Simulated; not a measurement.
The numbers below are computed, except where a source is named.
Species: Ca+. Configuration: [Ar] 4s1. Level of theory: non-relativistic Kohn-Sham, LDA (Slater exchange, VWN5 correlation), spin-polarised, spherical densities, point nucleus; open shells are filled with parallel spins first (a radial shooting solver on a logarithmic mesh with Libxc functionals).

Unscreened Slater integrals over Kohn-Sham orbitals (hartree). They are taken over the spin-up orbitals. Empty in this configuration: 3d.

integral       value
F0(4s,4s)    0.25352
F0(4s,3p)    0.32259
G1(4s,3p)   0.023299
F0(4s,3s)    0.32531
G0(4s,3s)   0.015914
F0(4s,2p)    0.34927
G1(4s,2p)  0.0079953
F0(4s,3d)    0.30289
G2(4s,3d)   0.066504
F0(3p,3p)    0.71135
F2(3p,3p)    0.35546
F0(3p,3s)    0.74102
G1(3p,3s)    0.49088
F0(3p,2p)    0.97262
F2(3p,2p)    0.17983
G0(3p,2p)   0.071034
G2(3p,2p)   0.072804
F0(3p,3d)    0.56462
F2(3p,3d)    0.25164
G1(3p,3d)    0.31198
G3(3p,3d)    0.18428
F0(3s,3s)    0.77459
F0(3s,2p)     1.0332
G1(3s,2p)   0.081830
F0(3s,3d)    0.58210
G2(3s,3d)    0.22830
F0(2p,2p)     2.7804
F2(2p,2p)     1.2993
F0(2p,3d)    0.68878
F2(2p,3d)   0.094307
G1(2p,3d)   0.059539
G3(2p,3d)   0.033576
F0(3d,3d)    0.47272
F2(3d,3d)    0.20962
F4(3d,3d)    0.12872

Cost: the run behind this needed 2.8 s on one thread (processor not recorded).
